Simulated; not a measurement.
Reactions of `[BH2][AlH][O]C`.

Calculated with an electronic-structure code (gas phase, PBE0-D4/def2-TZVP geometries, no zero-point term in ΔE). CCSD(T)/CBS is the MP2 limit (def2-TZVPP, def2-QZVPP) plus CCSD(T) − MP2 in def2-TZVPP, frozen cores. This one scheme is used for every species. Functionals use def2-TZVPP. B3LYP here is the variant with VWN-RPA as its local correlation; programs differ in this. def2 core potentials past Kr. For Br, Ge, Sn outer-core shells are correlated without core-valence functions, which leaves a few kJ/mol of doubt a bond. Scalar relativity is left out up to krypton. Each species was taken in one conformer, which may not be the lowest. Close contacts that the SMILES don't draw, and that count in the energies: H···B 1.34 Å in `BB[SiH2]O`; Cl···B 2.39 Å in `CBC(F)Cl`.

```json
{"reaction": "`[BH2][AlH][O]C` + `BO[SiH2]C` → `B[O][AlH][BH2]` + `CO[SiH2]C`", "B2PLYP (eV)": "-0.08", "ωB97M-V (eV)": "-0.08", "B3LYP-D4 (eV)": "-0.09", "MP2/CBS(def2) (eV)": "-0.08"}
{"reaction": "`[BH2][AlH][O]C` + `F[C@H]1C[Si@@H]1F` → `C[O][AlH][F]` + `B[C@@H]1C[Si@@H]1F`", "B2PLYP (eV)": "-4.00", "ωB97M-V (eV)": "-3.96", "B3LYP-D4 (eV)": "-3.90", "MP2/CBS(def2) (eV)": "-4.29"}
{"reaction": "`[BH2][AlH][O]C` + `COB(N)O[SiH3]` → `[BH2][AlH][O][SiH3]` + `COB(N)OC`", "B2PLYP (eV)": "-0.25", "ωB97M-V (eV)": "-0.25", "B3LYP-D4 (eV)": "-0.23", "MP2/CBS(def2) (eV)": "-0.27"}
{"reaction": "`[BH2][AlH][O]C` + CH₃OH → `[BH2][AlH2]` + `COCO`", "B2PLYP (eV)": "1.75", "ωB97M-V (eV)": "1.67", "B3LYP-D4 (eV)": "1.72", "MP2/CBS(def2) (eV)": "1.81"}
{"reaction": "`[BH2][AlH][O]C` + `CC(C)CF` → `C[O][AlH][CH2]F` + `BC(C)C`", "B2PLYP (eV)": "-0.31", "ωB97M-V (eV)": "-0.33", "B3LYP-D4 (eV)": "-0.33", "MP2/CBS(def2) (eV)": "-0.32"}
{"reaction": "`[BH2][AlH][O]C` + `O[SiH2][BH][GeH3]` → `C[O][AlH][GeH3]` + `BB[SiH2]O`", "B2PLYP (eV)": "-0.92", "ωB97M-V (eV)": "-1.06", "B3LYP-D4 (eV)": "-0.88", "MP2/CBS(def2) (eV)": "-1.17"}
{"reaction": "`[BH2][AlH][O]C` + `F[CH2][SnH2][SH]` → `[BH2][Al]([CH2]F)[O]C` + `[SH][SnH3]`", "B2PLYP (eV)": "-0.16", "ωB97M-V (eV)": "-0.18", "B3LYP-D4 (eV)": "-0.17", "MP2/CBS(def2) (eV)": "-0.09"}
{"reaction": "`[BH2][AlH][O]C` + `CBC(F)Cl` → `C[O][AlH][Cl]` + `BC(F)BC`", "B2PLYP (eV)": "-2.84", "ωB97M-V (eV)": "-2.86", "B3LYP-D4 (eV)": "-2.80", "MP2/CBS(def2) (eV)": "-2.92"}
{"reaction": "`[BH2][AlH][O]C` + `[CH3][GeH2][Br]` → `[BH2][GeH2][CH3]` + `C[O][AlH][Br]`", "B2PLYP (eV)": "-1.05", "ωB97M-V (eV)": "-1.05", "B3LYP-D4 (eV)": "-1.01", "MP2/CBS(def2) (eV)": "-1.14"}
```

**Question.** Give the CCSD(T)/CBS values in the same order. (Best estimate.)

**Answer.** The calculation gave: -0.08, -4.03, -0.26, 1.73, -0.25, -0.99, -0.12, -2.81, -1.10 eV.

Largest T1 diagnostic: 0.014, for `B[O][AlH][BH2]`.

Wall-clock times of runs on species here (6 to 14 atoms): PBE0-D4/def2-TZVPP single point (28 runs), 0.65 to 6 s each on 2 to 8 threads, plus one NVIDIA H100 GPU for one of the runs; B97M-V/def2-TZVPP single point (20 runs), 1.9 to 16 s each on 2 to 8 threads; wB97M-V/def2-TZVPP single point (28 runs), 2.5 to 21 s each on 2 to 8 threads, plus one NVIDIA H100 GPU for one of the runs; PBE0-D4/def2-TZVP relaxation (28 runs), 3.6 to 95 s each on 2 to 8 threads, plus one NVIDIA H100 GPU for one of the runs; CCSD(T)/def2-QZVPP single point (3 runs), 31 s to 3.7 min each on 2 threads, plus one NVIDIA H100 GPU for one of the runs; PBE0-D4/def2-TZVP vibrational analysis (20 runs), 16 s to 5.3 min each on 2 to 8 threads. They ran on various AMD EPYC, Arm Neoverse and Intel Xeon processors (where recorded). Some hosts and some GPUs were shared with other jobs. The program was a development build.
